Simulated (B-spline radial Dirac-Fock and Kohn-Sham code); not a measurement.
## Mt⁴⁺: photoemission with 6000 eV photons

System: the Mt⁴⁺ ion, configuration [Rn] 5f14 6d5 (predicted ground configuration).

Level of theory: independent-particle photoionisation in a Dirac-Hartree-Slater potential with a Latter tail, all multipoles, thresholds from Dirac-Fock ΔSCF; a radial finite-basis atomic code. The asymmetry parameter β is from the dipole term alone. Kinetic energies are from the vacuum level. Open shells are spread statistically over j, without multiplet splitting.

The last column is dσ/dΩ = σ/(4π) · [1 − (β/2) P₂(cos θ)] at θ = 0° from the beam of unpolarised light.

```
subshell  electrons  binding (eV)  kinetic (eV)  σ (kb)     β  dσ/dΩ (kb/sr)
   3d5/2          6        5780.4         219.6     140  0.48           8.50
      4s          2        2783.3        3216.7    4.41  1.23          0.134
   4p1/2          2        2544.7        3455.3    5.21  1.50          0.104
   4p3/2          4        1915.1        4084.9    17.3  1.42          0.398
   4d3/2          4        1546.7        4453.3    19.7  1.27          0.568
   4d5/2          6        1441.9        4558.1    26.1  1.38          0.642
   4f5/2          6         956.6        5043.4    11.2  1.08          0.409
   4f7/2          8         927.0        5073.0    13.5  1.04          0.514
      5s          2         746.8        5253.2    1.53  1.35         0.0394
   5p1/2          2         641.3        5358.7    1.74  1.65         0.0239
   5p3/2          4         468.3        5531.7    4.94  1.54         0.0911
   5d3/2          4         313.4        5686.6    4.63  1.38          0.113
   5d5/2          6         288.1        5711.9    6.03  1.43          0.137
   5f5/2          6         105.2        5894.8    1.93  1.09         0.0698
   5f7/2          8         100.4        5899.6    2.29  1.04         0.0872
      6s          2         169.4        5830.6   0.371  1.38        0.00915
   6p1/2          2         131.2        5868.8   0.389  1.68        0.00492
   6p3/2          4         95.66        5904.3   0.949  1.56         0.0166
   6d3/2          2         52.50        5947.5   0.300  1.40        0.00721
   6d5/2          3         49.89        5950.1   0.379  1.42        0.00871
```

Branching ratios of the spin-orbit partners (statistical value in brackets): 4p 3.32 (2.00), 4d 1.33 (1.50), 4f 1.20 (1.33), 5p 2.84 (2.00), 5d 1.30 (1.50), 5f 1.19 (1.33), 6p 2.44 (2.00), 6d 1.27 (1.50).

Values without a named source are computed, but for edge energies of neutral atoms, which are taken from tables.
